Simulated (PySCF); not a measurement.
**NMR parameters of trans-Ti(THF)2F4**

trans-Ti(THF)2F4, C8H16F4O2Ti, point group C1.

Geometry (Å), atoms numbered from 1 in this order:
```xyz
31

Ti   -0.266   -0.086   -0.029
O    -0.069   -0.628    1.998
C     0.956   -0.131    2.880
C     0.513   -0.577    4.260
C    -0.201   -1.890    3.959
C    -0.932   -1.567    2.671
H     1.024    0.955    2.746
H     1.916   -0.576    2.577
H     1.359   -0.683    4.952
H    -0.191    0.153    4.692
H     0.530   -2.697    3.795
H    -0.887   -2.211    4.755
H    -1.091   -2.421    2.002
H    -1.903   -1.078    2.843
O    -0.297    0.489   -2.073
C     0.595   -0.113   -3.037
C     0.393    0.692   -4.308
C     0.000    2.063   -3.770
C    -0.886    1.694   -2.598
H     0.345   -1.177   -3.119
H     1.619   -0.028   -2.643
H     1.296    0.706   -4.933
H    -0.427    0.268   -4.910
H     0.888    2.612   -3.419
H    -0.522    2.693   -4.505
H    -0.925    2.426   -1.785
H    -1.916    1.461   -2.917
F     1.328    0.650    0.352
F    -1.800   -0.979    0.217
F    -1.108    1.491    0.126
F     0.497   -1.522   -0.785
```

GIAO calculations in PySCF 2.14.0 with density-fitted response routines on the PBE0-D3(BJ)/def2-SVP structure: isolated species, non-relativistic, equivalent atoms averaged; basis pcSseg-1 (pcSseg-2 on Ti).

Q: Give the isotropic shieldings (ppm) with B3LYP, PBE, PBE0.

A: 
```csv
atoms,environment,B3LYP,PBE,PBE0
Ti1,"Ti bonded to 4 F, 2 O",67,-66,117
F28/F29/F30/F31,fluorine bonded to Ti,-83.4,-108.2,-68.9
O2/O15,"oxygen bonded to 2 C, Ti",214.2,202.8,223.9
C3/C6/C16/C19,"carbon bonded to C, O, 2 H",103.3,103.1,109.9
C4/C5/C17/C18,"carbon bonded to 2 C, 2 H",150.2,150.5,156.4
H7/H8/H13/H14/H20/H21/H26/H27,"hydrogen on a carbon bonded to C, O",26.92,26.63,26.83
H9/H10/H11/H12/H22/H23/H24/H25,hydrogen on a carbon bonded to 2 C,29.57,29.33,29.45
HOMO–LUMO gap (eV),–,6.36,4.39,6.90
```

Q: And the chemical shifts, against references computed in the same way?

A: 
```csv
atoms,"nucleus, reference",B3LYP,PBE,PBE0
Ti1,"⁴⁹Ti, TiCl4",-1068,-921,-1057
F28/F29/F30/F31,"¹⁹F, CFCl3",255.4,253.0,246.1
O2/O15,"¹⁷O, H2O",119.8,131.8,110.7
C3/C6/C16/C19,"¹³C, TMS",75.9,76.9,74.6
C4/C5/C17/C18,"¹³C, TMS",29.0,29.6,28.0
H7/H8/H13/H14/H20/H21/H26/H27,"¹H, TMS",4.47,4.56,4.43
H9/H10/H11/H12/H22/H23/H24/H25,"¹H, TMS",1.81,1.87,1.82
```

Q: Which part of the shielding of Ti1 depends on the functional?

A: Diamagnetic: B3LYP 1613, PBE 1615, PBE0 1612 ppm; paramagnetic: B3LYP -1546, PBE -1681, PBE0 -1495 ppm. The diamagnetic part, set mainly by inner electrons, hardly moves; the paramagnetic part goes with low-lying magnetically allowed excitations and carries the spread.

The averaged H atoms aren't alike in the static structure (σ from 26 to 28 ppm); the average presumes fast exchange among these sites. Unscaled 19F shifts against computed CFCl3 carry errors that often reach 10 to 50 ppm. Experimental scales use liquid or dissolved standards, which lie at an offset from isolated H2O (liquid H2O: subtract about 36 ppm).

Wall time of the runs with 31 atoms in the input: B3LYP/pcSseg-1 Ti:pcSseg-2 NMR shielding, 95 s; PBE/pcSseg-1 Ti:pcSseg-2 NMR shielding, 1.7 min; PBE0/pcSseg-1 Ti:pcSseg-2 NMR shielding, 2.1 min. They ran on 2 threads of Intel Xeon 6975P-C. The times give a sense of scale, and aren't a controlled comparison. The hosts were shared with other jobs, which can slow a run.
